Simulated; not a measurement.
Problem. The mean radii <r> (bohr) of the occupied orbitals of an atom or ion are listed with their occupations. Calculated with a radial shooting solver on a logarithmic mesh with Libxc functionals: scalar-relativistic Kohn-Sham, LDA (Slater exchange, Perdew-Wang correlation), spin-polarised, spherical densities, point nucleus.

| orbital | occ. | <r> |
|---|---|---|
| 1s up | 1 | 0.009899 |
| 1s down | 1 | 0.009899 |
| 2s up | 1 | 0.04165 |
| 2s down | 1 | 0.04165 |
| 2p up | 3 | 0.04207 |
| 2p down | 3 | 0.04207 |
| 3s up | 1 | 0.1088 |
| 3s down | 1 | 0.1088 |
| 3p up | 3 | 0.1187 |
| 3p down | 3 | 0.1187 |
| 3d up | 5 | 0.1095 |
| 3d down | 5 | 0.1095 |
| 4s up | 1 | 0.2324 |
| 4s down | 1 | 0.2324 |
| 4p up | 3 | 0.2614 |
| 4p down | 3 | 0.2614 |
| 4d up | 5 | 0.2699 |
| 4d down | 5 | 0.2699 |
| 4f up | 7 | 0.2565 |
| 4f down | 7 | 0.2565 |
| 5s up | 1 | 0.4592 |
| 5s down | 1 | 0.4592 |
| 5p up | 3 | 0.5331 |
| 5p down | 3 | 0.5331 |
| 5d up | 5 | 0.6029 |
| 5d down | 5 | 0.6029 |
| 6s up | 1 | 0.9458 |
| 6s down | 1 | 0.9456 |
| 5f up | 7 | 0.7305 |
| 5f down | 7 | 0.7304 |
| 6p up | 3 | 1.199 |
| 6p down | 3 | 1.197 |
| 7s up | 1 | 2.545 |
| 6d up | 5 | 1.866 |
| 6d down | 5 | 1.857 |

Name the element and its charge. Open shells, if any, are filled with parallel spins first.

Solution. Z = 111, roentgenium, charge 0: Rg in [Rn] 5f14 6d10 7s1. The 1s radius gives Z: for a bare nucleus <r> = (2 gamma + 1)/(2Z) with gamma = sqrt(1 - (Z/c)^2), 0.009788 bohr for Z = 111, and screening makes it slightly larger (0.009899 here). The occupations add up to 111, and the charge is Z minus that.

Run time: the run behind this took 0.56 s on one thread (processor not recorded).
